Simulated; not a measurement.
Results of a calculation; reference values are marked as such.
Species: the samarium ion Sm4+. Configuration: [Xe] 4f4.

Code: a radial shooting solver on a logarithmic mesh with Libxc functionals. Model: Dirac Kohn-Sham, RPBE, spin-unpolarised, spherical densities, finite nucleus; open shells are shared between the two j in proportion to 2j + 1; Fermi nuclear charge, rms radius 5.0819 fm.

Energy parts (eV):
total: -283847.08
kinetic: 307758.61
electron-nucleus: -692499.35
Hartree: 107287.47
exchange-correlation: -6393.80

Orbitals (lengths in bohr, moments of r in powers of bohr; r(max) is where P^2 peaks; r(90%) holds 90 % of the orbital's charge):
1s1/2: occ. 2; eigenvalue (eV) -46679.43; r(90%) 0.0411; <1/r> 68.82; r(max) 0.01449; <r> 0.02274; small-component weight 5.31e-02
2s1/2: occ. 2; eigenvalue (eV) -7668.696; r(90%) 0.150; <1/r> 16.35; r(max) 0.08231; <r> 0.09650; small-component weight 1.17e-02
2p1/2: occ. 2; eigenvalue (eV) -7271.016; r(90%) 0.133; <1/r> 16.33; r(max) 0.06238; <r> 0.08074; small-component weight 1.17e-02
2p3/2: occ. 4; eigenvalue (eV) -6668.352; r(90%) 0.142; <1/r> 14.56; r(max) 0.06801; <r> 0.08737; small-component weight 1.09e-02
3s1/2: occ. 2; eigenvalue (eV) -1723.041; r(90%) 0.374; <1/r> 5.945; r(max) 0.2339; <r> 0.2545; small-component weight 3.66e-03
3p1/2: occ. 2; eigenvalue (eV) -1551.983; r(90%) 0.367; <1/r> 5.858; r(max) 0.2209; <r> 0.2442; small-component weight 3.60e-03
3p3/2: occ. 4; eigenvalue (eV) -1429.967; r(90%) 0.385; <1/r> 5.412; r(max) 0.2329; <r> 0.2569; small-component weight 3.38e-03
3d3/2: occ. 4; eigenvalue (eV) -1133.468; r(90%) 0.357; <1/r> 5.285; r(max) 0.1858; <r> 0.2287; small-component weight 3.25e-03
3d5/2: occ. 6; eigenvalue (eV) -1106.984; r(90%) 0.362; <1/r> 5.173; r(max) 0.1892; <r> 0.2326; small-component weight 3.19e-03
4s1/2: occ. 2; eigenvalue (eV) -384.6224; r(90%) 0.828; <1/r> 2.486; r(max) 0.5391; <r> 0.5771; small-component weight 1.16e-03
4p1/2: occ. 2; eigenvalue (eV) -318.8745; r(90%) 0.858; <1/r> 2.381; r(max) 0.5447; <r> 0.5905; small-component weight 1.09e-03
4p3/2: occ. 4; eigenvalue (eV) -291.8015; r(90%) 0.899; <1/r> 2.232; r(max) 0.5700; <r> 0.6187; small-component weight 1.01e-03
4d3/2: occ. 4; eigenvalue (eV) -183.4484; r(90%) 0.986; <1/r> 2.020; r(max) 0.5805; <r> 0.6574; small-component weight 8.56e-04
4d5/2: occ. 6; eigenvalue (eV) -178.5548; r(90%) 1.00; <1/r> 1.983; r(max) 0.5886; <r> 0.6672; small-component weight 8.35e-04
5s1/2: occ. 2; eigenvalue (eV) -86.9478; r(90%) 1.92; <1/r> 0.9938; r(max) 1.230; <r> 1.344; small-component weight 2.71e-04
5p1/2: occ. 2; eigenvalue (eV) -67.8766; r(90%) 2.12; <1/r> 0.8964; r(max) 1.327; <r> 1.473; small-component weight 2.26e-04
5p3/2: occ. 4; eigenvalue (eV) -63.5438; r(90%) 2.22; <1/r> 0.8473; r(max) 1.391; <r> 1.544; small-component weight 2.07e-04
4f5/2: occ. 1.71429; eigenvalue (eV) -52.1194; r(90%) 1.40; <1/r> 1.510; r(max) 0.5927; <r> 0.8427; small-component weight 5.13e-04
4f7/2: occ. 2.28571; eigenvalue (eV) -51.4609; r(90%) 1.42; <1/r> 1.496; r(max) 0.5970; <r> 0.8504; small-component weight 5.06e-04

The highest occupied level is 4f7/2 at -51.461 eV. The density falls to 0.001 e/bohr^3 at r = 3.16 bohr. Summed over all electrons, <r^2> = 32.91 bohr^2, which gives a Langevin (diamagnetic) susceptibility term of -26.1 x 10^-6 cm^3/mol.

The calculation behind this needed 0.13 s of wall time on one thread (processor not recorded).
